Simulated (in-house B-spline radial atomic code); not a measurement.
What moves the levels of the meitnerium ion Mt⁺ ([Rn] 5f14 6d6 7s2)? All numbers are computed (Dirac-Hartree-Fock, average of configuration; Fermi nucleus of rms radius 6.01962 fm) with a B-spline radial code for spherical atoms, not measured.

Baseline run (computed): total energy -43925.3474 hartree, 1s1/2 at -6571.394 hartree, 7s1/2 at -18.909 eV with <r> = 2.584 bohr.

Scaling the speed of light c (a factor of 100 is close to the non-relativistic limit):

| c/c0 | ΔE (hartree) | 7s1/2 level (eV) | 7s1/2 <r> (bohr) |
| --- | --- | --- | --- |
| 0.9 | -2326.2 | -22.2531 | 2.34 |
| 0.98 | -359.42 | -19.387 | 2.543 |
| 1.02 | 322.81 | -18.4917 | 2.622 |
| 3 | 5110.2 | -13.7353 | 3.268 |
| 100 | 5543.9 | -13.4233 | 3.331 |

Changing the nucleus:

| nucleus | ΔE (eV) |
| --- | --- |
| Gaussian nucleus of rms radius 6.01962 fm | -34.8 |
| uniform spherical nucleus of rms radius 6.01962 fm | 6.45 |
| Gaussian nucleus of rms radius 0.01 fm | -3180 |
| Fermi nucleus of rms radius 5.8992 fm | -74.9 |
| Fermi nucleus of rms radius 6.14 fm | 75.1 |

A larger nucleus binds the electrons less, roughly as the density at the nucleus times the change of the nuclear <r²>. At equal rms radius the shape enters only through higher moments. A radius of 0.01 fm is nearly a point.

(1) The nuclear charge is raised by 0.1. What does the Hellmann-Feynman theorem predict for the energy, and what is found?

## Answers

(1) dE/dZ ≈ -Σ<1/r>, which is -1100.38 at the start and -1102.58 at the end; their mean times 0.1 is -110.15 hartree, and the two runs differ by -110.08 hartree. The gap comes from the finite nucleus, inside which the potential is weaker than 1/r.

Run times: 12 timed runs behind this took 1.6 to 5 s of wall time each (median 2.6 s), on one thread (processor not recorded).
